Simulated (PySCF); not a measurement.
Field gradients at the hydrogen positions

Cu(NH3)(SeMe), CH6CuNSe (singlet state).
Cartesian coordinates in Å at the PBE0-D3(BJ)/def2-SVP level; atoms count from 1:
```
atom  x, y, z in Å
Cu1    0.3177   -0.8150    0.3618
N2     0.3564   -0.8925    2.3297
H3    -0.5750   -0.8087    2.7400
H4     0.9270   -0.1503    2.7378
H5     0.7448   -1.7765    2.6630
Se6    0.2889   -0.7944   -1.8837
C7    -0.3870    1.0290   -2.1770
H8    -1.3939    1.1578   -1.7573
H9    -0.4404    1.1906   -3.2629
H10    0.2861    1.7832   -1.7470
```

Level: PBE0/pcSseg-1 (pcSseg-2 on Cu) (PySCF, non-relativistic); Q(2H) = 0.00286 b; rigid geometry, the same for H and D, with no vibrational averaging.

Q: Give the electric field gradient Vzz (the principal value of largest size), its asymmetry and the 2H coupling at each hydrogen.

A: 
```json
{"atom": "H3", "bonded to": "N2", "bond length (Å)": "1.021", "Vzz (au)": "0.3737", "η": "0.10", "χzz (kHz)": "251"}
{"atom": "H4", "bonded to": "N2", "bond length (Å)": "1.021", "Vzz (au)": "0.3737", "η": "0.10", "χzz (kHz)": "251"}
{"atom": "H5", "bonded to": "N2", "bond length (Å)": "1.021", "Vzz (au)": "0.3733", "η": "0.10", "χzz (kHz)": "251"}
{"atom": "H8", "bonded to": "C7", "bond length (Å)": "1.099", "Vzz (au)": "0.2984", "η": "0.00", "χzz (kHz)": "201"}
{"atom": "H9", "bonded to": "C7", "bond length (Å)": "1.099", "Vzz (au)": "0.2964", "η": "0.02", "χzz (kHz)": "199"}
{"atom": "H10", "bonded to": "C7", "bond length (Å)": "1.098", "Vzz (au)": "0.2985", "η": "0.00", "χzz (kHz)": "201"}
```

Q: Average by the element that carries the hydrogen.

A: on N: 251 kHz over 3 positions, mean bond length 1.021 Å; on C: 200 kHz over 3 positions, mean bond length 1.099 Å.

Q: A static deuteron (I = 1) shows a doublet split by (3/2)χ, (3/4)χ(1 + η) and (3/4)χ(1 − η) with the field along z, y and x of the gradient. What are these for H10?

A: With |χ| = 200.6 kHz and η = 0.003: 301, 151 and 150 kHz, to first order and without motion.

Isolated species at its PBE0-D3(BJ)/def2-SVP geometry, gas phase. The calculation is non-relativistic, for selenium too. With a basis this small, the couplings can be 20 % off.

These values come from a run that also computed NMR shieldings. The run took 89 s of wall time (with the writing of density and orbital grids) on one thread, Intel Xeon at 2.50 GHz (x86_64), on a shared host, and the process peaked at 1.0 GiB of memory.
